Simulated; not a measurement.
A nudged elastic band was laid between two geometries of AlF$_{3}$H$_{2}$ (6 atoms, charge 0, multiplicity 1).

The calculation used an electronic-structure code, RKS PBE-D4/cc-pVDZ.

```yaml
movable_images: 9
climbing_image: yes
spring: 5.0 eV/Å²
optimiser: quadratic models (default)
start_path: through a guess of the saddle point
force_threshold: 0.03 eV/Å
iteration_limit: 60
end_points: relaxed
```

Initial state:

```xyz
6
Properties=species:S:1:pos:R:3
Al 0.009 0.082 0.104
H 0.009 0.637 1.600
F 1.464 0.083 -0.780
F -1.458 0.026 -0.760
F 0.051 -1.891 0.750
H 0.052 -1.836 1.698
```

Final state:

```xyz
6
Properties=species:S:1:pos:R:3
Al 0.019 -0.606 -0.223
H 0.017 0.183 1.835
F 1.461 0.214 -0.553
F -1.456 0.158 -0.535
F 0.054 -2.262 0.131
H 0.033 -0.587 1.957
```

Question: What changes between the two ends?

Answer: Bonds broken: Al1–H2, F5–H6. Bonds formed: H2–H6. AlF3H2 becomes AlF3 + H2.

Question: What energy profile does the band end with?

Answer: The run converged. The highest image is number 4 of 0 to 10, 0.090 eV above the first end and 0.986 eV above the last; the last end lies 0.896 eV below the first. A vibrational analysis at the climbing image gives one clearly imaginary mode, 484i cm⁻¹: a first-order saddle point. The orbitals stay closed-shell, which can raise the energy where a bond breaks towards radicals; this wasn't checked here.

| image | path coordinate (Å) | energy (eV) | Al1–H2 (Å) | F5–H6 (Å) | H2–H6 (Å) |
| --- | --- | --- | --- | --- | --- |
| 0 | 0.00 | 0.000 | 1.60 | 0.95 | 2.47 |
| 1 | 0.24 | 0.008 | 1.60 | 0.95 | 2.15 |
| 2 | 0.47 | 0.026 | 1.61 | 0.97 | 1.83 |
| 3 | 0.71 | 0.056 | 1.64 | 1.00 | 1.53 |
| 4 | 0.95 | 0.090 | 1.69 | 1.09 | 1.24 |
| 5 | 1.17 | -0.029 | 1.77 | 1.28 | 1.02 |
| 6 | 1.38 | -0.371 | 1.88 | 1.50 | 0.87 |
| 7 | 1.60 | -0.665 | 2.01 | 1.74 | 0.80 |
| 8 | 1.82 | -0.820 | 2.13 | 1.98 | 0.79 |
| 9 | 2.04 | -0.882 | 2.20 | 2.24 | 0.78 |
| 10 | 2.26 | -0.896 | 2.20 | 2.48 | 0.78 |

Question: What is the geometry of the highest image?

Answer: 
```xyz
6
Properties=species:S:1:pos:R:3
Al 0.012 -0.150 0.019
H 0.020 0.070 1.695
F 1.481 0.160 -0.765
F -1.477 0.106 -0.745
F 0.050 -1.923 0.817
H 0.041 -1.162 1.592
```

Question: What are the harmonic wavenumbers there?

Answer: 484i, 146, 204, 292, 418, 719, 753, 900, 1048, 1136, 1616, 2098 cm⁻¹.

Time of the run: 6.8 min on 1 thread of Arm Neoverse V1, with other jobs on the host, peak memory 0.12 GiB.
